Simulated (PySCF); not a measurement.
Basis-set dependence of population analyses: `B[Si@H]([SiH3])[GeH3]`

Compound: BGeH9Si2.
Numbering: `[BH2:1][Si@H:2]([SiH3:3])[GeH3:4]` (hydrogens: H5, H6 on B1; H7 on Si2; H8, H9, H10 on Si3; H11, H12, H13 on Ge4)

PBE0 throughout (PySCF), one geometry, spherical d and f functions. One conformer (not necessarily the lowest) at the PBE0-D3(BJ)/def2-SVP geometry, without solvent, vibrations or thermal averaging. The calculation is non-relativistic, for germanium too. Atoms taken as equivalent share a column and are averaged. The first 7 of 8 kinds of atom are listed.

Mulliken charges (e):

```csv
basis,functions,B1,Si2,Si3,Ge4,H5/H6,H7,H8/H9/H10
STO-3G,50,+0.001,+0.252,+0.350,+0.164,-0.043,-0.113,-0.115
pcSseg-0,78,-0.110,-0.308,+0.154,+0.076,+0.079,+0.056,-0.013
6-31G,80,-0.041,+0.002,+0.289,+0.233,-0.003,-0.073,-0.083
6-31G*,100,-0.076,+0.061,+0.146,-0.153,+0.023,-0.035,-0.043
cc-pVDZ,122,-0.023,-0.065,+0.103,+0.110,+0.012,-0.007,-0.022
def2-SVP,127,+0.010,-0.117,+0.174,+0.157,+0.015,-0.013,-0.042
aug-cc-pVDZ,194,-1.647,-0.514,-0.943,-0.549,+0.806,+0.417,+0.315
def2-TZVP,207,-0.051,-0.038,+0.012,-0.044,+0.042,-0.005,-0.005
cc-pVTZ,267,-0.109,-0.008,+0.048,+0.181,+0.051,-0.016,-0.011
pcSseg-2,311,+0.027,+0.152,+0.350,+0.065,-0.026,-0.064,-0.106
```

IAO charges (e):

| basis | functions | B1 | Si2 | Si3 | Ge4 | H5/H6 | H7 | H8/H9/H10 |
| --- | --- | --- | --- | --- | --- | --- | --- | --- |
| STO-3G | 50 | -0.142 | +0.178 | +0.389 | +0.400 | +0.005 | -0.097 | -0.121 |
| pcSseg-0 | 78 | -0.168 | +0.053 | +0.154 | +0.139 | +0.042 | -0.028 | -0.042 |
| 6-31G | 80 | -0.171 | +0.102 | +0.183 | +0.178 | +0.037 | -0.049 | -0.055 |
| 6-31G* | 100 | -0.172 | +0.163 | +0.289 | +0.170 | +0.030 | -0.080 | -0.089 |
| cc-pVDZ | 122 | -0.188 | +0.159 | +0.286 | +0.203 | +0.035 | -0.078 | -0.087 |
| def2-SVP | 127 | -0.179 | +0.156 | +0.300 | +0.211 | +0.032 | -0.080 | -0.091 |
| aug-cc-pVDZ | 194 | -0.189 | +0.162 | +0.286 | +0.203 | +0.035 | -0.079 | -0.087 |
| def2-TZVP | 207 | -0.194 | +0.174 | +0.317 | +0.212 | +0.035 | -0.086 | -0.097 |
| cc-pVTZ | 267 | -0.192 | +0.166 | +0.305 | +0.211 | +0.035 | -0.083 | -0.093 |
| pcSseg-2 | 311 | -0.192 | +0.172 | +0.314 | +0.209 | +0.035 | -0.085 | -0.096 |

Hirshfeld charges (e):

```
      basis  functions      B1     Si2     Si3     Ge4   H5/H6      H7  H8/H9/H10
     STO-3G         50  +0.099  +0.164  +0.251  +0.153  -0.072  -0.084     -0.083
   pcSseg-0         78  +0.077  +0.093  +0.202  +0.215  -0.054  -0.072     -0.067
      6-31G         80  +0.082  +0.073  +0.190  +0.198  -0.046  -0.068     -0.063
     6-31G*        100  +0.084  +0.079  +0.195  +0.162  -0.046  -0.068     -0.065
    cc-pVDZ        122  +0.074  +0.098  +0.211  +0.201  -0.051  -0.074     -0.070
   def2-SVP        127  +0.073  +0.105  +0.217  +0.199  -0.052  -0.076     -0.072
aug-cc-pVDZ        194  +0.070  +0.094  +0.209  +0.202  -0.050  -0.072     -0.069
  def2-TZVP        207  +0.071  +0.094  +0.208  +0.202  -0.051  -0.073     -0.070
    cc-pVTZ        267  +0.073  +0.094  +0.209  +0.204  -0.051  -0.072     -0.069
   pcSseg-2        311  +0.071  +0.097  +0.212  +0.202  -0.050  -0.074     -0.070
```

ESP-fitted charges (e):

| basis | functions | B1 | Si2 | Si3 | Ge4 | H5/H6 | H7 | H8/H9/H10 |
| --- | --- | --- | --- | --- | --- | --- | --- | --- |
| STO-3G | 50 | +0.246 | +0.068 | +0.241 | +0.113 | -0.120 | -0.068 | -0.075 |
| pcSseg-0 | 78 | +0.312 | -0.093 | +0.193 | +0.141 | -0.114 | -0.034 | -0.056 |
| 6-31G | 80 | +0.251 | +0.013 | +0.220 | +0.154 | -0.105 | -0.071 | -0.068 |
| 6-31G* | 100 | +0.227 | +0.092 | +0.129 | -0.020 | -0.099 | -0.073 | -0.047 |
| cc-pVDZ | 122 | +0.222 | +0.058 | +0.108 | +0.083 | -0.096 | -0.062 | -0.040 |
| def2-SVP | 127 | +0.235 | +0.030 | +0.140 | +0.108 | -0.098 | -0.061 | -0.048 |
| aug-cc-pVDZ | 194 | +0.253 | +0.026 | +0.142 | +0.121 | -0.108 | -0.057 | -0.048 |
| def2-TZVP | 207 | +0.240 | +0.057 | +0.133 | +0.100 | -0.105 | -0.065 | -0.047 |
| cc-pVTZ | 267 | +0.241 | +0.046 | +0.143 | +0.107 | -0.105 | -0.063 | -0.049 |
| pcSseg-2 | 311 | +0.251 | +0.042 | +0.162 | +0.102 | -0.108 | -0.065 | -0.054 |

Some averages cover members that differ in this geometry, most widely: H5/H6, Mulliken in aug-cc-pVDZ +0.769 to +0.843; H8/H9/H10, Mulliken in aug-cc-pVDZ +0.296 to +0.330 e.

Q: Which scheme is steadiest as the basis changes?

A: Largest range over the bases for any column: Hirshfeld 0.09 e, ESP-fitted 0.19 e, IAO 0.26 e, Mulliken 1.67 e. Hirshfeld charges move least and Mulliken charges most, counted in e. Without the minimal STO-3G basis the ranges are Hirshfeld 0.05, ESP-fitted 0.19, IAO 0.16, Mulliken 1.67 e.

Q: How much do the charges still move between the two largest bases, cc-pVTZ and pcSseg-2?

A: At most, over all atoms: Mulliken 0.302 e, IAO 0.009 e, Hirshfeld 0.003 e, ESP-fitted 0.019 e.

Q: What do the same runs give for the total energy, the frontier levels and the dipole moment?

A: 
| basis | energy (Eh) | HOMO (eV) | LUMO (eV) | μ (D) |
| --- | --- | --- | --- | --- |
| STO-3G | -2654.7791 | -5.17 | 1.04 | 0.32 |
| pcSseg-0 | -2682.5032 | -8.39 | -2.64 | 0.22 |
| 6-31G | -2685.2023 | -7.95 | -2.24 | 0.14 |
| 6-31G* | -2685.3288 | -7.86 | -2.29 | 0.18 |
| cc-pVDZ | -2685.6180 | -7.91 | -2.45 | 0.15 |
| def2-SVP | -2685.1887 | -7.97 | -2.51 | 0.18 |
| aug-cc-pVDZ | -2685.6223 | -7.93 | -2.52 | 0.14 |
| def2-TZVP | -2685.6794 | -7.95 | -2.55 | 0.16 |
| cc-pVTZ | -2685.7235 | -7.95 | -2.53 | 0.15 |
| pcSseg-2 | -2685.7326 | -7.96 | -2.56 | 0.15 |

The dipole is fixed by the density alone, so its range of 0.18 D shows that the density itself changes with the basis, not only its division among atoms.

Time and hardware: 10 timed runs behind this (inputs of 13 atoms) needed 4.7 to 57 s of wall time each (median 13 s), on one thread of Arm Neoverse V1. Among them: PBE0/STO-3G NMR shielding, 4.7 s; PBE0/6-31G NMR shielding, 8.3 s; PBE0/def2-SVP NMR shielding, 12 s; PBE0/cc-pVDZ NMR shielding, 13 s; PBE0/def2-TZVP NMR shielding, 27 s; PBE0/pcSseg-2 NMR shielding, 57 s. The times give a sense of scale, and aren't a controlled comparison. The hosts were shared, so the times are rough.
